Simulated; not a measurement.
Input (MP2/def2-TZVP):

Input:
```yaml
crystal:
  periodic: [false, false, false]
  atoms:
    - {symbol: Hg, position_ang: [-0.00000000, -0.00000000, -0.17436175]}
    - {symbol: O, position_ang: [0.00000000, 0.00000000, 1.74361754]}
basis:
  gaussian:
    orbitals: def2-TZVP
magnetization: {spin_polarized: false}
correlation: {method: mp2, electrons: outside_noble_gas}
relax: {f_tol: 0.003, max_steps: 100}
```

Output:

```
Functional definition: HF
these checks for a lower state are left out or cut short: cluster_reference
integrals: 0.02 GiB planned
622 factors; integrals over basis functions are off by at most 4.7e-4 eV
mean field: 0.11 GiB planned
mean field evaluation 1: about -6177.4676 eV, gradient 5.4e1 eV
mean field evaluation 2: about -6177.4724 eV, gradient 5.4e1 eV
mean field evaluation 4: about -6183.8592 eV, gradient 5.9e0 eV
mean field evaluation 8: about -6184.1665 eV, gradient 3.1e-1 eV
mean field evaluation 16: about -6179.9358 eV, gradient 9.8e0 eV
mean field evaluation 32: about -6180.4135 eV, gradient 5.3e-2 eV
mean field -6184.16708240 eV, -227.2639484991 hartree, gradient 1.8e-6 eV, S^2 0.000000; 5 other end points of the search recorded, 0 dependent functions left out; unrestricted orbitals would lower it
5 core orbitals not correlated
reference -6184.16708240 eV, -227.2639484991 hartree; 9, 9 occupied and 60, 60 virtual orbitals, 622 factors
densities: 0.10 GiB planned
second order -15.94734212 eV of doubles, -0.00000000 eV of singles
the calculation of the forces begins
relax step   1: F+E_penalty+E_count = -6200.11442452 eV  Δ(F+E_penalty+E_count) = +0.000e0 eV  max|allowed force component| = 1.804e0 eV/Å  Δτ_max = 0.0000 Å  (182 SCF iters, accepted)
these checks for a lower state are left out or cut short: starts, cluster_reference, orbital_swaps, neighbouring_geometries, increment
integrals: 0.02 GiB planned
622 factors; integrals over basis functions are off by at most 4.3e-4 eV
mean field: 0.11 GiB planned
mean field -6184.05522572 eV, -227.2598378419 hartree, gradient 3.0e-6 eV, S^2 0.000000; 0 other end points of the search recorded, 0 dependent functions left out; unrestricted orbitals would lower it
5 core orbitals not correlated
reference -6184.05522572 eV, -227.2598378419 hartree; 9, 9 occupied and 60, 60 virtual orbitals, 622 factors
densities: 0.10 GiB planned
second order -16.12669039 eV of doubles, -0.00000000 eV of singles
the calculation of the forces begins
relax step   2: F+E_penalty+E_count = -6200.18191611 eV  Δ(F+E_penalty+E_count) = -6.749e-2 eV  max|allowed force component| = 1.951e-1 eV/Å  Δτ_max = 0.0320 Å  (41 SCF iters, accepted)
these checks for a lower state are left out or cut short: starts, cluster_reference, orbital_swaps, neighbouring_geometries, increment
integrals: 0.02 GiB planned
622 factors; integrals over basis functions are off by at most 4.3e-4 eV
mean field: 0.11 GiB planned
mean field evaluation 64: about -6184.0378 eV, gradient 1.2e-6 eV
mean field -6184.03783095 eV, -227.2591985960 hartree, gradient 1.2e-6 eV, S^2 0.000000; 0 other end points of the search recorded, 0 dependent functions left out; unrestricted orbitals would lower it
5 core orbitals not correlated
reference -6184.03783095 eV, -227.2591985960 hartree; 9, 9 occupied and 60, 60 virtual orbitals, 622 factors
densities: 0.10 GiB planned
second order -16.14469950 eV of doubles, -0.00000000 eV of singles
the calculation of the forces begins
relax step   3: F+E_penalty+E_count = -6200.18253045 eV  Δ(F+E_penalty+E_count) = -6.143e-4 eV  max|allowed force component| = 1.909e-2 eV/Å  Δτ_max = 0.0035 Å  (43 SCF iters, accepted)
these checks for a lower state are left out or cut short: starts, cluster_reference, orbital_swaps, neighbouring_geometries, increment
integrals: 0.02 GiB planned
622 factors; integrals over basis functions are off by at most 4.3e-4 eV
mean field: 0.11 GiB planned
mean field -6184.03975007 eV, -227.2592691225 hartree, gradient 2.3e-6 eV, S^2 0.000000; 0 other end points of the search recorded, 0 dependent functions left out; unrestricted orbitals would lower it
5 core orbitals not correlated
reference -6184.03975007 eV, -227.2592691225 hartree; 9, 9 occupied and 60, 60 virtual orbitals, 622 factors
densities: 0.10 GiB planned
second order -16.14278589 eV of doubles, -0.00000000 eV of singles
the calculation of the forces begins
relax step   4: F+E_penalty+E_count = -6200.18253597 eV  Δ(F+E_penalty+E_count) = -5.515e-6 eV  max|allowed force component| = 4.249e-3 eV/Å  Δτ_max = 0.0004 Å  (34 SCF iters, accepted)
these checks for a lower state are left out or cut short: starts, cluster_reference, orbital_swaps, neighbouring_geometries, increment
integrals: 0.02 GiB planned
622 factors; integrals over basis functions are off by at most 4.3e-4 eV
mean field: 0.11 GiB planned
mean field -6184.03940122 eV, -227.2592563022 hartree, gradient 6.6e-6 eV, S^2 0.000000; 0 other end points of the search recorded, 0 dependent functions left out; unrestricted orbitals would lower it
5 core orbitals not correlated
reference -6184.03940122 eV, -227.2592563022 hartree; 9, 9 occupied and 60, 60 virtual orbitals, 622 factors
densities: 0.10 GiB planned
second order -16.14313495 eV of doubles, -0.00000000 eV of singles
the calculation of the forces begins
relax step   5: F+E_penalty+E_count = -6200.18253617 eV  Δ(F+E_penalty+E_count) = -1.982e-7 eV  max|allowed force component| = 1.853e-6 eV/Å  Δτ_max = 0.0001 Å  (28 SCF iters, accepted)
these checks for a lower state are left out or cut short: cluster_reference
integrals: 0.02 GiB planned
622 factors; integrals over basis functions are off by at most 4.3e-4 eV
mean field: 0.11 GiB planned
mean field evaluation 96: about -6184.0394 eV, gradient 8.4e-2 eV
mean field -6184.03940122 eV, -227.2592563022 hartree, gradient 6.6e-6 eV, S^2 0.000000; 4 other end points of the search recorded, 0 dependent functions left out; unrestricted orbitals would lower it
5 core orbitals not correlated
reference -6184.03940122 eV, -227.2592563022 hartree; 9, 9 occupied and 60, 60 virtual orbitals, 622 factors
densities: 0.10 GiB planned
second order -16.14313495 eV of doubles, -0.00000000 eV of singles
the calculation of the forces begins
Total energy: -6200.18253617 eV, -227.8525055694 hartree
Atom 0 at     0.000000    -0.000000    -0.139166 Å, force    -0.000000     0.000000     0.000002 eV/Å
Atom 1 at    -0.000000     0.000000     1.708422 Å, force     0.000000    -0.000000    -0.000002 eV/Å
Dipole moment:    -0.000000     0.000000    -1.118007 e Å
Checks for a lower state left out: cluster_reference
```
